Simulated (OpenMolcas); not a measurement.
**A correction line for BHLYP/def2-SVPD: dipole moment**

The dipole moment in D of 6 carbon molecules: x at BHLYP/def2-SVPD, y as measured (NIST CCCBDB). Shapes, held fixed at every level: PBE0-D4/def2-TZVP. Programs: OpenMolcas 26.06.

| molecule | x (D) | y (D) |
| --- | --- | --- |
| CHCl2F (dichlorofluoromethane) | 1.35 | 1.29 |
| C2HF3 (trifluoroethylene) | 1.41 | 1.40 |
| CH2Br2 (dibromomethane) | 1.51 | 1.43 |
| C2H3Cl (SMILES C=CCl) | 1.54 | 1.45 |
| CHF3 (trifluoromethane) | 1.74 | ? |
| CH3I (methyl iodide) | 1.75 | 1.62 |

Task: Fit y = c + s·x to the known rows and predict y for CHF3.

Result: 
1. Means of the 5 rows: x = 1.5120, y = 1.438.
2. Σ(Δx)² = 0.09408, Σ(Δx·Δy) = 0.07152, so the slope is 0.07152/0.09408 = 0.7602.
3. Intercept: 1.438 − (0.7602) × 1.5120 = 0.289. The largest residual of the fit is 0.040.
4. CHF3: 0.289 + 0.7602 × 1.74 = 1.61 D.

The measured value is 1.65 D, so the prediction is off by -0.04 D, about the largest residual. Uncorrected, BHLYP/def2-SVPD misses it by +0.09 D, and the other rows by 0.07 on average. The line overshoots: the miss goes from +0.09 to -0.04. Left out in turn, the other rows are missed by 0.03 D on average, so much of the error is systematic among these molecules. The tabulated value of C2HF3 is in doubt (older tables, estimates, or at odds with other calculations) and kept here. For atoms past krypton def2 sets carry core potentials with scalar relativity. Relativity is left out for Br.

Run times: 34 timed runs behind this took 1.8 to 95 s of wall time each (median 4.2 s), on one thread of various AMD EPYC and Arm Neoverse processors. Launch command of the longest: `pymolcas calc.input > calc.log`. The hosts were shared with other jobs, which can slow a run.
